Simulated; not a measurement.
Reactions of CH₅BO₂Si (`O=CB(O)[SiH3]`).

Isolated molecules relaxed with PBE0-D4/def2-TZVP; ΔE leaves out vibrations. CBS: MP2 limit from def2 TZ/QZ plus the TZ coupled-cluster correction, frozen cores. This one scheme is used for every species. Functionals use def2-TZVPP. Each species was taken in one conformer, which may not be the lowest.

| reaction | CCSD(T)/CBS(def2) (kcal/mol) |
| --- | --- |
| `O=CB(O)[SiH3]` + H–F → `OB(F)[SiH3]` + `C=O` | ? |
| `O=CB(O)[SiH3]` + H₂O → `OB(O)[SiH3]` + `C=O` | -27.1 |
| `O=CB(O)[SiH3]` → `[SiH3]B1OCO1` | ? |
| `O=CB(O)[SiH3]` + H₂O → `O=CB(O)O` + SiH₄ | -37.5 |
| `O=CB(O)[SiH3]` + `N[SiH3]` → `OB([SiH3])N[SiH3]` + `C=O` | -26.8 |
| `O=CB(O)[SiH3]` + HCl → `OB([SiH3])Cl` + `C=O` | -22.1 |

Problem. Fill in the missing values. (Estimate.)

Solution. Computed: `O=CB(O)[SiH3]` + H–F → `OB(F)[SiH3]` + `C=O`: -32.8 kcal/mol; `O=CB(O)[SiH3]` → `[SiH3]B1OCO1`: -16.9 kcal/mol.

Largest T1 diagnostic: 0.016, for `O=CB(O)[SiH3]`.

Wall times of runs on species here: CCSD(T)/def2-TZVPP single point (13 runs), 0.25 s to 4.3 min each. They ran on 2 to 4 threads of various Arm Neoverse and Intel Xeon processors (where recorded). Some shared hosts; development build.
